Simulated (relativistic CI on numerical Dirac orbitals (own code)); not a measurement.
## Ac LXXXIV: computed level list

These numbers are calculated, not measured: Dirac-Coulomb-Breit CI, separate exchange-only KLI orbitals for each configuration, a model potential for QED, unscaled Slater integrals (own radial code, finite nucleus).

CI space (outside the closed core 1s2): 2s2 2p2, 2s 2p3, 2p4, 2s2 2p 3s, 2p3 3s, 2s2 2p 3p, 2p3 3p, 2s2 2p 3d, 2p3 3d, 2s 2p2 3s, 2s 2p2 3p, 2s 2p2 3d, 2s2 2p 4s, 2s2 2p 4p, 2s2 2p 4d, 2s2 2p 4f, 2s2 3s2, 2s2 3s 3p, 2s2 3s 3d, 2s2 2p 5s, 2s2 3p2, 2s2 2p 5p, 2s 2p2 4s, 2s2 2p 5d, 2s2 2p 5f, 2s2 2p 5g, 2s2 3p 3d, 2s 2p2 4p, 2s 2p2 4d, 2s 2p2 4f, 2s 2p 3s2, 2s2 3d2, 2s 2p 3s 3p, 2s 2p 3s 3d, 2s 2p 3p2, 2s 2p 3p 3d. Levels of other configurations are missing.

| No. | Configuration | Term | J | E (Ry) | % | Landé g | Lifetime (s) |
| --- | --- | --- | --- | --- | --- | --- | --- |
| 41 | 2s2 2p 3s | 3P° | 2 | 1452.19 | 99 | 1.452 | 2.14e-15 |
| 42 | 2s2 2p 3s | 1P° | 1 | 1453.08 | 66 | 1.106 | 1.12e-15 |
| 43 | 2s2 2p 3p | 3P | 1 | 1462.96 | 49 | 1.436 | 4.64e-14 |
| 44 | 2s2 2p 3p | 3D | 2 | 1463.02 | 48 | 1.124 | 5.17e-14 |
| 45 | 2s 2p2(3P)<4P> 3s | 5P | 2 | 1472.71 | 83 | 1.700 | 2.56e-15 |
| 46 | 2s 2p2(3P)<4P> 3s | 3P | 1 | 1475.52 | 63 | 1.520 | 1.21e-15 |
| 47 | 2s 2p2(1D)<2D> 3s | 3D | 3 | 1475.80 | 65 | 1.393 | 2.25e-15 |
| 48 | 2s 2p2(3P)<4P> 3s | 3P | 2 | 1478.47 | 37 | 1.181 | 1.25e-15 |
| 49 | 2s 2p2(3P)<4P> 3p | 5P° | 1 | 1481.96 | 39 | 1.833 | 2.24e-15 |
| 50 | 2s 2p2(3P)<4P> 3p | 5D° | 2 | 1482.80 | 45 | 1.301 | 1.22e-15 |
| 51 | 2s 2p2(1D)<2D> 3s | 3D | 1 | 1484.00 | 48 | 0.801 | 1.08e-15 |
| 52 | 2s 2p2(3P)<2P> 3s | 3P | 0 | 1484.01 | 100 |  | 1.06e-15 |
| 53 | 2s 2p2(3P)<2P> 3s | 3P | 1 | 1484.86 | 75 | 1.506 | 2.34e-15 |
| 54 | 2s 2p2(1D)<2D> 3s | 1D | 2 | 1484.98 | 40 | 1.177 | 2.04e-15 |
| 55 | 2s 2p2(3P)<4P> 3p | 3D° | 3 | 1485.12 | 32 | 1.172 | 8.55e-16 |
| 56 | 2s 2p2(1D)<2D> 3p | 3P° | 2 | 1489.53 | 44 | 1.424 | 1.21e-15 |
| 57 | 2s 2p2(3P)<2P> 3p | 3P° | 0 | 1492.44 | 50 |  | 7.99e-16 |
| 58 | 2s 2p2(3P)<2P> 3p | 3D° | 1 | 1492.47 | 58 | 0.879 | 8.71e-16 |
| 59 | 2s 2p2(1D)<2D> 3p | 3F° | 2 | 1492.60 | 44 | 0.894 | 1.34e-15 |
| 60 | 2s 2p2(3P)<2P> 3p | 1P° | 1 | 1497.79 | 29 | 1.113 | 1.15e-15 |
| 61 | 2p3(2P°) 3s | 3P° | 2 | 1514.01 | 49 | 1.458 | 2.66e-15 |
| 62 | 2p3(2P°) 3s | 1P° | 1 | 1514.95 | 32 | 1.114 | 1.27e-15 |
| 63 | 2p3(2P°) 3p | 3P | 1 | 1522.69 | 32 | 1.445 | 5.14e-16 |
| 64 | 2p3(2P°) 3p | 3D | 2 | 1522.70 | 25 | 1.126 | 5.16e-16 |
| 65 | 2s2 2p 3p | 3D | 3 | 1535.44 | 99 | 1.295 | 3.37e-14 |
| 66 | 2s2 2p 3p | 1P | 1 | 1535.52 | 54 | 1.302 | 3.16e-14 |
| 67 | 2s2 2p 3p | 3P | 2 | 1538.42 | 65 | 1.292 | 3.20e-14 |
| 68 | 2s2 2p 3p | 1S | 0 | 1541.06 | 66 |  | 2.58e-14 |
| 69 | 2s2 2p 3d | 3D° | 2 | 1543.67 | 51 | 1.017 | 2.65e-16 |
| 70 | 2s2 2p 3d | 3F° | 3 | 1544.36 | 53 | 1.039 | 2.87e-16 |

Energies count from the lowest computed level; ° marks odd parity; lifetimes are radiative, by E1, M1, E2, M2 decay to levels of this space only. Percentages are summed over parent terms; the parents shown are those of the largest component, closed shells are left out there, and <> holds an intermediate term.

The mean weight of the leading LS term, summed over parents, in these 30 levels is 55 %, and that of the leading jj configuration (from the same eigenvectors) 99 %, so jj coupling describes them better and the LS labels are nominal.

At this charge energies of transitions that change n are usually good to better than 1 %, and those within a shell (Δn = 0) to a few per cent.

LS names give the leading component of a level, which can be under half, so a name can repeat, a term be missing and a line seem to break the LS rules.

Cost: the calculation behind this took 4.5 s of wall time on one thread (processor not recorded).
